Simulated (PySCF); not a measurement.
Species: Al(NMe2Et)F3, C₄H₁₁AlF₃N.
Geometry (PBE0-D3(BJ)/def2-SVP, Å), atoms numbered from 1 in this order:
```xyz
20
C4H11AlF3N angstrom
Al     0.4343   -0.0674   -1.8753
N      0.3977   -0.0815    0.1198
C      1.4690   -1.0112    0.5231
C      0.7023    1.2813    0.5846
C     -0.9051   -0.5854    0.6282
C     -2.0924    0.2970    0.3036
H      1.5609   -1.0433    1.6214
H      2.4140   -0.6842    0.0712
H      1.2294   -2.0140    0.1448
H     -0.0296    1.9851    0.1701
H      0.6950    1.3309    1.6865
H      1.6958    1.5616    0.2099
H     -1.0391   -1.5772    0.1721
H     -0.8101   -0.7277    1.7206
H     -3.0142   -0.2301    0.5875
H     -2.1411    0.5304   -0.7694
H     -2.0719    1.2463    0.8580
F      2.0579    0.2543   -2.1381
F     -0.6016    1.1728   -2.3184
F     -0.0886   -1.6234   -2.2009
```

Method used: PySCF, TDDFT B3LYP/def2-SVPD, vertical, gas phase, core orbitals frozen in the response.

Q: What does the calculation give for the low-lying excited states?

A: 

```tsv
state	E (eV)	E (hartree)	f	|μ| (D)	main configurations (H = HOMO, L = LUMO)
S1	8.09	0.2973	0.0099	0.57	H→L (99%)
S2	8.82	0.3241	0.157	2.17	H→L+1 (97%)
S3	8.92	0.3279	0.034	1.00	H→L+2 (78%), H-1→L (18%)
S4	8.99	0.3303	0.0065	0.44	H-1→L (68%), H→L+2 (17%)
S5	9.05	0.3326	0.010	0.54	H→L+3 (77%), H-2→L (14%)
S6	9.13	0.3357	0.0032	0.30	H-2→L (76%), H→L+3 (14%)
S7	9.27	0.3406	0.0084	0.49	H-3→L (90%)
S8	9.41	0.3458	0.0014	0.20	H→L+4 (95%)
S9	9.48	0.3483	0.0062	0.42	H-4→L (69%), H-5→L (10%)
S10	9.54	0.3505	0.033	0.95	H-5→L (77%), H-4→L (14%)
S11	9.69	0.3560	0.039	1.03	H-6→L (61%), H-1→L+1 (21%)
S12	9.71	0.3567	0.014	0.61	H-1→L+1 (54%), H-6→L (24%)
S13	9.71	0.3570	0.0081	0.47	H→L+5 (89%)
S14	9.76	0.3585	0.013	0.60	H-7→L (76%)
S15	9.85	0.3619	0.045	1.10	H-2→L+1 (38%), H-8→L (38%)
```

Triplets, Tamm–Dancoff:

```tsv
state	E (eV)	λ (nm)	main configurations (H = HOMO, L = LUMO)
T1	7.89	157.2	H→L (94%)
T2	8.64	143.5	H→L+1 (91%)
T3	8.79	141.0	H→L+2 (59%), H-1→L (26%)
T4	8.86	139.9	H→L+3 (41%), H-1→L (25%), H→L+2 (21%)
```

The lowest singlet comes at 153 nm (781 kJ/mol) in the vacuum ultraviolet; it is weak; its leading configuration is HOMO→LUMO (99%). The most intense listed level is S2 at 8.82 eV (141 nm, f = 0.157), 0.73 eV above S1. S12/S13 lie within about 0.01 eV of each other. Löwdin shares by element: HOMO nitrogen 36%, carbon 9% or more, aluminium 7%, hydrogen 6% or more (atoms not listed hold the other 42%); LUMO aluminium 28%, carbon 22% or more (atoms not listed hold the other 50%). Of the 15 states listed, 8 reach f = 0.01 and none stays under 0.0005. Weighted by f, the mean energy of these states is 9.19 eV. The oscillator strengths of these states sum to 0.389; summed over the whole spectrum of an exact calculation they would give the number of electrons, 82 (Thomas–Reiche–Kuhn). Only the lowest 15 singlets were computed, as vertical energies without vibronic structure.

Hardware: Intel Xeon 6975P-C, 2 threads, on a shared host. Cost: 48 s wall, 1.8 min CPU (grids of density and orbitals included), 1.8 GiB resident at most.

One conformer stands for the species.
